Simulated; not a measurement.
Reactions of C2H6GeO2Si, SMILES `O[SiH2]C#[C][GeH2][OH]`.

Computed with an electronic-structure code on PBE0-D4/def2-TZVP structures; ΔE is electronic, products minus reactants. CCSD(T)/CBS is the MP2 limit (def2-TZVPP, def2-QZVPP) plus CCSD(T) − MP2 in def2-TZVPP, frozen cores. This one scheme is used for every species. DFT in def2-TZVPP. def2 core potentials past Kr. For Ge, Te outer-core shells are correlated without core-valence functions, which leaves a few kJ/mol of doubt a bond. Scalar relativity is left out up to krypton. One conformer a species, not always the lowest.

```json
{"reaction": "`O[SiH2]C#[C][GeH2][OH]` + NH₃ → `[NH2][GeH2][OH]` + `C#C[SiH2]O`", "B2PLYP (kcal/mol)": "3.0", "ωB97M-V (kcal/mol)": "2.7", "CCSD(T)/CBS(def2) (kcal/mol)": "3.0"}
{"reaction": "`O[SiH2]C#[C][GeH2][OH]` + `C=C[SiH](O)[SiH2]O` → `C=C[SiH](O)[GeH2][OH]` + `O[SiH2]C#C[SiH2]O`", "B2PLYP (kcal/mol)": "-11.9", "ωB97M-V (kcal/mol)": "-12.8", "CCSD(T)/CBS(def2) (kcal/mol)": "-11.9"}
{"reaction": "`O[SiH2]C#[C][GeH2][OH]` + H₂O → `[OH][GeH2][OH]` + `C#C[SiH2]O`", "B2PLYP (kcal/mol)": "-4.9", "ωB97M-V (kcal/mol)": "-4.7", "CCSD(T)/CBS(def2) (kcal/mol)": "-3.3"}
{"reaction": "`O[SiH2]C#[C][GeH2][OH]` + H₂Te → `[OH][GeH2][TeH]` + `C#C[SiH2]O`", "B2PLYP (kcal/mol)": "-11.3", "ωB97M-V (kcal/mol)": "-11.6", "CCSD(T)/CBS(def2) (kcal/mol)": "-11.8"}
{"reaction": "`O[SiH2]C#[C][GeH2][OH]` + `CN[SiH3]` → `CN([SiH3])[SiH2]O` + `C#[C][GeH2][OH]`", "B2PLYP (kcal/mol)": "-5.4", "ωB97M-V (kcal/mol)": "-7.1", "CCSD(T)/CBS(def2) (kcal/mol)": "-7.1"}
{"reaction": "`O[SiH2]C#[C][GeH2][OH]` + CH₃SH → `C[S][GeH2][OH]` + `C#C[SiH2]O`", "B2PLYP (kcal/mol)": "-6.6", "ωB97M-V (kcal/mol)": "-7.4", "CCSD(T)/CBS(def2) (kcal/mol)": "-7.3"}
{"reaction": "`O[SiH2]C#[C][GeH2][OH]` + `[SiH3][O][GeH3]` → `[OH][GeH2][O][SiH3]` + `O[SiH2]C#[C][GeH3]`", "B2PLYP (kcal/mol)": "-4.5", "ωB97M-V (kcal/mol)": "-4.6", "CCSD(T)/CBS(def2) (kcal/mol)": "-4.9"}
{"reaction": "`O[SiH2]C#[C][GeH2][OH]` + H₂ → `C#[C][GeH2][OH]` + `O[SiH3]`", "B2PLYP (kcal/mol)": "6.3", "ωB97M-V (kcal/mol)": "6.6", "CCSD(T)/CBS(def2) (kcal/mol)": "7.0"}
{"reaction": "`O[SiH2]C#[C][GeH2][OH]` + `NCF` → `[OH][GeH2][NH]CF` + `C#C[SiH2]O`", "B2PLYP (kcal/mol)": "0.8", "ωB97M-V (kcal/mol)": "-0.2", "CCSD(T)/CBS(def2) (kcal/mol)": "-0.1"}
{"reaction": "`O[SiH2]C#[C][GeH2][OH]` + `O[SiH2]C[SiH](O)Cl` → `[OH][GeH2][CH2][SiH](O)Cl` + `O[SiH2]C#C[SiH2]O`", "B2PLYP (kcal/mol)": "-2.1", "ωB97M-V (kcal/mol)": "-1.3", "CCSD(T)/CBS(def2) (kcal/mol)": "-2.3"}
```

Largest T1 diagnostic: 0.012, for `O[SiH2]C#[C][GeH3]`.

Wall-clock times of runs on species here (2 to 14 atoms): PBE0-D4/def2-TZVPP single point (25 runs), 0.05 to 10 s each on 2 to 4 threads, plus one NVIDIA H100 GPU for 6 of the runs; B97M-V/def2-TZVPP single point (17 runs), 0.15 to 12 s each on 2 to 4 threads; MP2/def2-QZVPP single point (20 runs), 4.3 to 55 s each on 2 to 4 threads, plus one NVIDIA H100 GPU for 6 of the runs; PBE0-D4/def2-TZVP vibrational analysis (17 runs), 0.15 s to 4.1 min each on 2 to 4 threads. They ran on various AMD EPYC, Arm Neoverse and Intel Xeon processors (where recorded). Some hosts and some GPUs were shared with other jobs. The program was a development build.
